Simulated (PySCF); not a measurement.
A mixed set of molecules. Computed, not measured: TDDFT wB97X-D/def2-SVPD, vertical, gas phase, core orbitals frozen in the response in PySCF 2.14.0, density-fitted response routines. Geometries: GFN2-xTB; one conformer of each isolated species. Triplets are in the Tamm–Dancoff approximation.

Task: Rank by computed lowest singlet excitation energy, lowest first.
A. `FC(F)[Si@@](F)(Cl)C`
B. `C1(OC=O)=CC1`
C. `[H]/N=C\C(=O)CC(F)(F)F`
D. `CCP1CCC1`

Result: C (3.38 eV), B (5.66 eV), D (5.80 eV), A (7.74 eV).

| SMILES | S1 (eV) | gap (eV) | HOMO (eV) | first f ≥ 0.01 (nm) | T1 (eV) | S1 mainly |
| --- | --- | --- | --- | --- | --- | --- |
| [H]/N=C\C(=O)CC(F)(F)F | 3.38 | 8.92 | -9.97 | 183 | 2.81 | H→L (94%) |
| O=COC1=CC1 | 5.66 | 9.98 | -9.03 | 214 | 4.15 | H-1→L (78%) |
| CCP1CCC1 | 5.80 | 10.29 | -8.16 | 214 | 4.78 | H→L (87%) |
| C[Si@](F)(Cl)C(F)F | 7.74 | 12.46 | -10.69 | 160 | 7.17 | H→L+1 (60%) |

H and L stand for HOMO and LUMO.

Mean S1 by what the SMILES shows (count): single bonds only 6.77 eV (2); a double or triple bond but no aromatic ring 4.52 eV (2).

Time and hardware: 4 timed runs behind this (TDDFT wB97X-D/def2-SVPD; inputs of 10 to 17 atoms) needed 32 s to 2 min of wall time each, on one thread of various Arm Neoverse and Intel Xeon processors (where recorded). Some hosts were shared with other jobs.
